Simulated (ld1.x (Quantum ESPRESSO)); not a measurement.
tin: TM pseudisation with LDA (PZ), scalar-relativistic reference atom.

Sn, norm-conserving Troullier–Martins (Kleinman–Bylander form), made with ld1.x (Quantum ESPRESSO) 7.5 (LDA (PZ), scalar-relativistic). Core [Ar] 3d10 4s2, reference 4p6 4d10 5s1.75 5p2.25. Waves: 5s (bound): rc 1.90 bohr; 4p (bound): rc 1.20 bohr; 4d (bound): rc 1.50 bohr. Local part: all-electron potential smoothed inside 1.15 bohr (lloc = -2). Core correction: a·sin(br)/r model core, default radius (core density twice the valence density).

Occupied shells without a wave of their own: 5p. They enter only through the test configuration that unscreens the potential, and ld1.x also counts them in the model core charge.

All-electron outer shells of the reference configuration (LDA (PZ), scalar-relativistic, ld1.x):

| shell | level (eV) | outermost node (bohr) | outermost maximum (bohr) |
| --- | --- | --- | --- |
| 3d | -474.09 | – | 0.25 |
| 4s | -134.04 | 0.40 | 0.74 |
| 4p | -89.95 | 0.41 | 0.79 |
| 4d | -26.27 | 0.39 | 0.88 |
| 5s | -11.04 | 0.98 | 1.99 |
| 5p | -4.03 | 1.09 | 2.52 |

What the tests gave:

- Cutoffs needed: 100 Ry and 160 Ry (the cutoffs (Ry, on a coarse ladder) from which the occupation-weighted sum of valence levels, in a spherical-Bessel basis at the reference potential, stays within 10 and 1 mRy of its value at 400 Ry)
- Ghost test: ghost state, extra bound levels that the all-electron valence spectrum of the same l lacks: s at -83.3 eV; a true bound ghost makes a file unfit for plane-wave use (spherical-Bessel basis up to 400 Ry, 20 bohr box)
- Largest excitation error: -1812 meV (all-electron minus pseudo) for 4p6 4d10 5s1 5p0, out of 7 test configurations

Note: ghost state, extra bound levels that the all-electron valence spectrum of the same l lacks: s at -83.3 eV. A true bound ghost makes a file unfit for plane-wave use. ld1.x takes every shell without a wave as core, so the model core holds the 5p electrons as well and exchange and correlation see them twice. This cancels in the reference configuration, but the file is broken for other ones, and its errors say nothing about a proper core correction.

Generation and tests took about 2.7 s on one core of a shared server CPU.
